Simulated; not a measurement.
The fermium ion Fm54+, configuration [Kr] 4d10 (the NIST ground configuration). Calculated with a radial shooting solver on a logarithmic mesh with Libxc functionals: scalar-relativistic Kohn-Sham, LB94 model potential, spin-polarised, spherical densities, finite nucleus; Fermi nuclear charge, rms radius 5.89 fm (estimated from 0.836 A^(1/3) + 0.57 fm).

Normalised radial functions P(r) = r R(r), r in bohr:

```
   r/bohr * 4p, o 4d (the largest magnitude, 2.12, reaches the edge; | marks zero, & curves that meet)
 0.001021                             &
 0.001463                             &
 0.002097                             o*
 0.002982                             o*
 0.004274                             o *
 0.006127                             o  *
 0.008711                             o    *
  0.01249                             |o      *
   0.0179                             | o        *
  0.02545                             |   o        *
  0.03648                             |       o *
  0.05228                             |*            o
  0.07434                 *           |                 o
   0.1066            *                |            o
   0.1527                         o * |
   0.2172      o                      |                     *
   0.3113   o                         |                          *
   0.4461                o            |           *
   0.6344                           o | *
   0.9093                             &
```

4p: eigenvalue -3872.9 eV, 2 radial nodes at r = 0.0539, 0.158 bohr, <r> = 0.282 bohr, 90 % of the charge inside 0.404 bohr. 4d: eigenvalue -3437.3 eV, 1 radial node at r = 0.144 bohr, <r> = 0.283 bohr, 90 % of the charge inside 0.412 bohr.

The calculation behind this took 0.19 s on one thread (processor not recorded).
